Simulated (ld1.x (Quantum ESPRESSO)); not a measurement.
# Pseudopotential generation for ytterbium: ultrasoft, PBEsol, fully relativistic.

* Element: Yb
* Generator: ld1.x (Quantum ESPRESSO) 7.5
* Type: ultrasoft
* Functional: PBEsol
* Relativity: fully relativistic
* Frozen core: [Kr]
* Valence charge: 34
* Reference configuration: 4d10 4f14 5s2 5p6 5d0 6s2 6p0
* Partial waves: 5s (bound): rcut 1.55, rcutus 1.75 bohr; 6s (bound): rcut 1.55, rcutus 1.75 bohr; 5p (bound): rcut 2.00, rcutus 2.45 bohr; 6p (bound, empty): rcut 2.00, rcutus 2.45 bohr; 4d (bound): rcut 0.75, rcutus 1.00 bohr; 5d (bound, empty): rcut 0.75, rcutus 1.00 bohr; 4f (bound): rcut 0.95, rcutus 1.20 bohr; 4f channel at 0.3 Ry: rcut 0.95, rcutus 1.20 bohr
* Local potential: all-electron potential smoothed inside 1.70 bohr (lloc = -1)
* Core correction: a·sin(br)/r model core inside 0.60 bohr
* Augmentation charge: PSQ, radius 0.70 bohr

Open shells are filled in proportion to 2j + 1 (rel_dist='average').

**Question.** Does the generator finish with these settings?

**Answer.** Yes, a potential is produced and its reference levels are reproduced.

**Question.** Is the overlap operator S = 1 + Σ q|β⟩⟨β| positive definite (Bessel basis up to 400 Ry)?

**Answer.** No: its lowest eigenvalue is -0.478, in the p1/2 channel, so the generalised eigenproblem breaks down once the basis is large enough.

Test run stopped at test 1 of 7 (negative rho).

A Bessel basis up to 400 Ry misses an occupied level by 0.14 Ry, so cutoffs and ghosts were not judged. Its overlap operator is not positive definite in a basis up to 400 Ry (lowest eigenvalue p1/2 -0.48, p3/2 -0.30), so the file is unfit for use: the generalised eigenproblem breaks down once the basis is large enough, and its test numbers describe a broken file.

Timing: the run behind this took 4.1 s on one thread (processor not recorded).
